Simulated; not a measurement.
Calculated with an electronic-structure code (gas phase, PBE0-D4/def2-TZVP geometries, no zero-point term in ΔE). CCSD(T)/CBS adds triple-zeta CCSD(T) − MP2 to the extrapolated MP2 energy (def2 sets, frozen cores). Functionals use def2-TZVPP. B3LYP here is the variant with VWN-RPA as its local correlation; programs differ in this. Elements past krypton have def2 core potentials. For Sn outer-core shells are correlated without core-valence functions, which leaves a few kJ/mol of doubt a bond. One conformer a species, not always the lowest.

Reaction (substitution at a C–N bond): `C[N]1[CH2][SnH2]1` + `[NH2][Al]([Cl])[Cl]` → `C[NH][Al]([Cl])[Cl]` + `[CH2]1[NH][SnH2]1`

`C[N]1[CH2][SnH2]1`:

Cartesian coordinates in Å:
```
C 0.354 1.321 0.456
N 0.239 -0.100 0.692
C -0.940 -0.600 0.716
Sn -0.098 -1.503 -1.610
H -0.551 1.770 0.027
H 0.559 1.797 1.421
H 1.204 1.521 -0.194
H -1.850 -0.008 0.556
H -1.066 -1.637 1.027
H 1.261 -2.435 -0.998
H 0.887 -0.127 -2.091
```

`[NH2][Al]([Cl])[Cl]`:

```xyz
6

N    -0.472   -0.839   -0.371
Al    0.327    0.582    0.257
Cl    2.249    0.435    1.044
Cl   -0.640    2.425    0.220
H    -0.066   -1.760   -0.386
H    -1.398   -0.842   -0.765
```

`C[NH][Al]([Cl])[Cl]`:

```xyz
9

C    -1.222    0.239   -0.485
N     0.164   -0.183   -0.527
Al    1.338   -0.202    0.768
Cl    0.798    0.440    2.675
Cl    3.277   -0.869    0.399
H    -1.478    0.575    0.522
H    -1.907   -0.575   -0.742
H    -1.417    1.074   -1.167
H     0.446   -0.500   -1.443
```

`[CH2]1[NH][SnH2]1`:

```xyz
8

C     0.356   -0.640   -0.916
N     0.747    0.537   -0.547
Sn   -0.803   -0.319    1.324
H    -0.446   -0.832   -1.635
H     0.950   -1.501   -0.611
H     0.158    1.268   -0.946
H     0.489    0.214    2.375
H    -1.450    1.273    0.956
```

```csv
level,ΔE (kcal/mol)
PBE0-D4,5.5
B3LYP-D4,6.4
B2PLYP,6.0
MP2/def2-SVP,6.1
CCSD(T)/def2-SVP,5.7
HF/def2-QZVPP,7.4
SCS-MP2/def2-QZVPP,6.5
CCSD/CBS(def2),6.4
```

Problem. What does CCSD(T)/CBS give? (Best estimate.)

Solution. The program gave: +6.2 kcal/mol. The listed levels differ from it by -0.7, 0.2, -0.2, -0.1, -0.5, 1.2, 0.3, 0.2 kcal/mol.

Largest T1 diagnostic among the species: 0.016.

Leaving LDA and LC-ωPBE aside and taking each functional with its dispersion term where it has one, the values, not all of them listed here, spread over 1.6 kcal/mol, from PBE-D4 to BHLYP-D4. In def2-TZVPP, CCSD(T) changes the Hartree–Fock value by −1.2 kcal/mol (the triples alone add −0.2 kcal/mol) and MP2 changes it by −0.8 kcal/mol.

CCSD(T)/CBS has its own doubt, a few kJ/mol and more with outer-core shells, so smaller differences from it don't rank the levels.

Wall times of runs on species here (6 to 11 atoms): PBE-D4/def2-TZVPP single point (4 runs), 2 to 2.7 s each; PBE0-D4/def2-TZVPP single point (4 runs), 2.4 to 3.2 s each; CCSD(T)/def2-SVP single point (4 runs), 1.2 to 7 s each; B3LYP-D4/def2-TZVPP single point (4 runs), 3.7 to 4.9 s each; PBE0-D4/def2-TZVP relaxation (4 runs), 19 to 37 s each; PBE0-D4/def2-TZVP vibrational analysis (4 runs), 55 s to 1.9 min each. They ran on 2 to 4 threads of various AMD EPYC and Arm Neoverse processors (where recorded). Some hosts were shared, so the times are rough. The program was a development build.
